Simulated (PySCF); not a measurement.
The scaffold acetyl-X carries different groups X. All species are isolated molecules in the gas phase. One relaxed conformer stands for each flexible species; it need not be the lowest. Strings in code marks are SMILES. All members: neutral, multiplicity 1. Level: TPSSh-D3(BJ)/def2-TZVP // B3LYP-D3(BJ)/def2-TZVP (PySCF), beside PBE-D3(BJ)/def2-TZVP // B3LYP-D3(BJ)/def2-TZVP (PySCF) at the same geometries. 

```
species                             HOMO–LUMO gap, PBE (eV)  HOMO–LUMO gap, TPSSh-D3(BJ) (eV)
----------------------------------  -----------------------  --------------------------------
`CC(=O)C=S` (O–C–C–S torsion 180°)                     1.25                              2.32
`C=CC(C)=O` (C–C–C–O torsion 0°)                       3.03                              4.31
`CC(=O)[SiH3]`                                         3.13                              4.39
`C#CC(C)=O`                                            3.42                              4.73
`CC(=O)C#N`                                            3.50                              4.84
`[C-]#[N+]C(C)=O`                                      3.95                          withheld
```

Question: Fit y = a + b·x, y being the HOMO–LUMO gap at the first level, to the 5 complete rows by least squares, with x = the PBE value in eV. Give a, b and the rms residual, and predict the withheld value.

Answer: Means of the 5 rows: x̄ = 2.866, ȳ = 4.118 eV. Σ(x − x̄)² = 3.4169 and Σ(x − x̄)(y − ȳ) = 3.8057, so b = 1.114 and a = ȳ − b·x̄ = 0.925 eV. The rms residual is 0.013 eV. At x = 3.95 the line gives 5.33 eV, outside the range of the fitted rows. The run for `[C-]#[N+]C(C)=O` gave 5.31 eV, so the line is off by 0.02 eV, within twice the rms residual.

Codes: PySCF.
